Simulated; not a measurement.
Consider the formal exchange of groups at the Si–H bond: `[SiH3]I` + `N/C=C/C=O` → `N/C=C\[SiH2]I` + `C=O`.

Isolated molecules relaxed with PBE0-D4/def2-TZVP; ΔE leaves out vibrations. CBS: MP2 limit from def2 TZ/QZ plus the TZ coupled-cluster correction, frozen cores. This one scheme is used for every species. Double bonds are as drawn, so ΔE can hold a change between cis and trans. DFT in def2-TZVPP. Elements past krypton have def2 core potentials. For I outer-core shells are correlated without core-valence functions, which leaves a few kJ/mol of doubt a bond. Each species was taken in one conformer, which may not be the lowest.

`[SiH3]I`:

Cartesian coordinates in Å:
```
Si 0.109 -0.070 -0.160
I -1.183 0.760 1.734
H -0.817 -0.742 -1.101
H 1.119 -1.028 0.345
H 0.770 1.081 -0.817
```

`N/C=C/C=O`:

```xyz
10

N    -0.367    1.129    1.424
C     0.171    0.508    0.357
C    -0.322   -0.567   -0.293
C     0.396   -1.094   -1.424
O     0.066   -2.049   -2.092
H    -1.221    0.801    1.836
H     0.085    1.916    1.847
H     1.102    0.946    0.005
H    -1.245   -1.053    0.006
H     1.333   -0.538   -1.666
```

`N/C=C\[SiH2]I`:

```xyz
11

N     0.199    1.125    1.315
C     0.511   -0.188    1.172
C     0.220   -0.982    0.121
Si   -0.690   -0.499   -1.384
I     0.303    1.518   -2.438
H    -0.039    1.661    0.493
H     0.652    1.644    2.044
H     1.028   -0.605    2.033
H     0.560   -2.010    0.187
H    -0.647   -1.576   -2.401
H    -2.096   -0.088   -1.144
```

`C=O`:

Cartesian coordinates in Å:
```
C -0.002 -0.003 -0.003
O 0.379 0.805 0.791
H -1.020 -0.438 0.043
H 0.643 -0.363 -0.831
```

```
        level  ΔE (kJ/mol)
       PBE-D4         21.2
      ωB97X-V         14.4
      ωB97M-V         10.3
HF/def2-QZVPP         23.6
```

(1) What does CCSD(T)/CBS give? (Best estimate.)

Largest T1 diagnostic among the species: 0.016.

## Answers

(1) Computed: +5.7 kJ/mol. The listed levels differ from it by 15.5, 8.7, 4.6, 17.9 kJ/mol.

In def2-TZVPP, CCSD(T) changes the Hartree–Fock value by −15.7 kJ/mol (the triples alone add −0.7 kJ/mol) and MP2 changes it by −16.3 kJ/mol. The D4 term adds −11.4 kJ/mol with B3LYP and −6.4 kJ/mol with PBE0; it sums over pairs of atoms, weighted by their polarisabilities, and B3LYP, whose exchange is more repulsive, gets the larger term. From PBE to PBE0 (25 % exact exchange), in def2-TZVPP and without D4, ΔE moves by −3.4 kJ/mol.

B3LYP here is the variant with VWN-RPA as its local correlation; programs differ in this.

CCSD(T)/CBS has its own doubt, a few kJ/mol and more with outer-core shells, so smaller differences from it don't rank the levels.

Wall times of runs on species here (4 to 11 atoms): PBE-D4/def2-TZVPP single point (4 runs), 0.4 to 3.4 s each on 2 to 4 threads; B97M-V/def2-TZVPP single point (3 runs), 1.1 to 11 s each on 2 threads; CCSD(T)/def2-QZVPP single point, 7 s on 2 threads; wB97M-V/def2-TZVPP single point (4 runs), 1.2 to 17 s each on 2 to 4 threads; MP2/def2-QZVPP single point (3 runs), 6.5 to 34 s each on 2 to 4 threads; CCSD(T)/def2-TZVPP single point (4 runs), 1 s to 7.1 min each on 2 to 4 threads. They ran on Arm Neoverse V1 or Arm Neoverse V2 (where recorded). Some hosts were shared with other jobs. The program was a development build.
